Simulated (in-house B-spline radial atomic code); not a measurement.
# Response and correlation of Ds⁴²⁺

Closed shell [Xe] 4f14. Computed with an all-electron radial atomic-structure program (B-spline basis): Dirac-Hartree-Fock, relativistic RPA (time-dependent Dirac-Hartree-Fock) for the response and second-order many-body perturbation theory for correlation, no-pair Dirac-Coulomb Hamiltonian, finite nucleus.

The configuration is carried over from the isoelectronic series.

| multipole (bohr³, bohr⁵, bohr⁷) | uncoupled | coupled RPA |
| --- | --- | --- |
| dipole | 0.078455 | 0.069097 |
| quadrupole | 0.011037 | ? |
| octupole | 0.0047502 | 0.0053415 |

Q: What is the coupled quadrupole polarisability?

A: 0.011288 atomic units, +2 % against the uncoupled value.

Q: Which subshells carry the dipole polarisability?

A: 5p3/2 78.0 %, 5p1/2 13.7 %, 4f7/2 3.8 %.

Q: What does the dipole shielding factor come to?

A: The dipole shielding factor is 0.620, against the exact N/Z = 68/110 = 0.618 of the non-relativistic theorem.

Dipole polarisability at imaginary frequency:

```json
{"u (Eh)": "0", "α(iu) (bohr³)": "0.0691"}
{"u (Eh)": "5.64", "α(iu) (bohr³)": "0.05257"}
{"u (Eh)": "14.1", "α(iu) (bohr³)": "0.02846"}
{"u (Eh)": "28.2", "α(iu) (bohr³)": "0.01463"}
{"u (Eh)": "42.3", "α(iu) (bohr³)": "0.009491"}
{"u (Eh)": "56.4", "α(iu) (bohr³)": "0.006791"}
{"u (Eh)": "84.6", "α(iu) (bohr³)": "0.004009"}
{"u (Eh)": "113", "α(iu) (bohr³)": "0.002639"}
{"u (Eh)": "141", "α(iu) (bohr³)": "0.001876"}
{"u (Eh)": "197", "α(iu) (bohr³)": "0.001089"}
{"u (Eh)": "282", "α(iu) (bohr³)": "0.0005903"}
{"u (Eh)": "423", "α(iu) (bohr³)": "0.0002868"}
{"u (Eh)": "564", "α(iu) (bohr³)": "0.0001691"}
{"u (Eh)": "846", "α(iu) (bohr³)": "7.884e-05"}
{"u (Eh)": "1410", "α(iu) (bohr³)": "2.943e-05"}
{"u (Eh)": "2820", "α(iu) (bohr³)": "7.531e-06"}
```

Q: What dispersion coefficients follow for two such ions (the dispersion part alone)?

A: C6 = (3/π)∫α(iu)²du = 0.04372 hartree·bohr⁶ and C8 = 0.04541 hartree·bohr⁸.

Lowest J = 1 odd-parity excitations:

```csv
energy (eV),oscillator strength,leading channel,weight
160.02,0.0541,5p3/2 → d3/2,0.973
217.04,2.63,5p3/2 → d5/2,0.96
404.54,2.63,5p1/2 → d3/2,0.995
493.66,1.33,5p3/2 → s1/2,0.999
724.82,0.187,5p1/2 → s1/2,0.96
735.98,0.0823,5p3/2 → d3/2,0.956
755.65,0.302,5p3/2 → d5/2,0.989
840.94,0.0516,4f5/2 → d3/2,0.799
```

Second-order correlation energy by the highest angular momentum of the excited pair (hartree): s -0.05636, p -0.3446, d -0.9007, f -1.313, g -1.469, h -0.5081, i -0.235, k -0.1167.

Q: What is the second-order correlation energy at the partial-wave limit?

A: The listed waves sum to -4.9432 hartree; extrapolating the increments as (l + 1/2)⁻⁴ gives -5.1818 hartree, -2.07 eV per electron.

The calculation behind this needed 19 s of wall time on one thread (processor not recorded).
